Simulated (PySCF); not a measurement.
C2H8FNSi2, SMILES C(=N/[C@@H]([SiH3])F)/[SiH3].

Geometry: B3LYP-D3(BJ)/def2-SVP. The structure was generated by enumeration; whether it is a known compound was not checked. One conformer was computed; it need not be the lowest.

Two levels are set side by side: PBE/def2-TZVP (PySCF) and M06-2X/def2-TZVP (PySCF). Same geometry, gas phase. Differences are taken from unrounded values.

```json
[
 {"quantity": "orbital gap (eV)", "M06-2X": "8.44"},
 {"quantity": "highest occupied level (eV)", "M06-2X": "-8.81"},
 {"quantity": "lowest empty level (eV)", "M06-2X": "-0.36"},
 {"quantity": "dipole moment (D)", "M06-2X": "0.67"},
 {"quantity": "mean polarisability (bohr³)", "M06-2X": "86.6"}
]
```

### Question
What does PBE give, and how far is it from M06-2X? (Estimate from the structure and the level; the computed values follow.)

### Answer

```csv
quantity,PBE,PBE minus M06-2X
orbital gap (eV),3.82,-4.62
highest occupied level (eV),-6.16,2.65
lowest empty level (eV),-2.34,-1.98
dipole moment (D),0.78,0.11
mean polarisability (bohr³),92.5,5.9
```

Without exact exchange PBE keeps part of each electron's self-repulsion, which lifts occupied levels and narrows the gap. PBE's more diffuse valence density responds more strongly to a field. Differences between two approximate levels are no errors against the true value.

Rough cost on one machine, each run with all the roots and properties that it gave: M06-2X against PBE about 3 times.
